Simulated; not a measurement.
All-electron atom: Xe I in [Xe]. All-electron calculation, Dirac Kohn-Sham, AM05, spin-unpolarised, spherical densities, finite nucleus; Fermi nuclear charge, rms radius 4.7859 fm. Program: a radial shooting solver on a logarithmic mesh with Libxc functionals.

Normalised radial functions P(r) = r R(r) (large component), r in bohr:

```
   r/bohr * 4p1/2, o 4d5/2, + 5p3/2 (the largest magnitude, 1.34, reaches the edge; | marks zero, & curves that meet)
 0.002198                             &
 0.002908                             &
 0.003879                             &
 0.005173                             &*
   0.0069                             &*
 0.009203                             & *
  0.01227                             o+*
  0.01637                             o+  *
  0.02184                             o+   *
  0.02889                             |o+    *
  0.03853                             |o +     *
  0.05139                             | o+      *
  0.06855                             |  +o    *
  0.09143                             | +  * o
   0.1219                           * +         o
   0.1626                  *       +  |            o
   0.2169              *         +    |           o
    0.287                   *      +  |     o
   0.3828                         o   |+  *
   0.5106             o               |     +              *
    0.681      o                      |      +                   *
   0.9083       o                     |+                   *
    1.211              o      +       |          *
    1.616               +      o      |  *
    2.155               +          o  |*
    2.851                  +         o*
    3.803                       +     &
    5.072                          +  &
    6.765                            +&
```

4p1/2: eigenvalue -149.38 eV, 2 radial nodes at r = 0.114, 0.355 bohr, <r> = 0.746 bohr, 90 % of the charge inside 1.09 bohr. 4d5/2: eigenvalue -58.405 eV, 1 radial node at r = 0.345 bohr, <r> = 0.882 bohr, 90 % of the charge inside 1.34 bohr. 5p3/2: eigenvalue -7.820 eV, 3 radial nodes at r = 0.119, 0.356, 0.936 bohr, <r> = 2.35 bohr, 90 % of the charge inside 3.53 bohr.

The calculation behind this needed 0.13 s on one thread of Arm Neoverse V2. The host was shared with other jobs, which can slow a run.
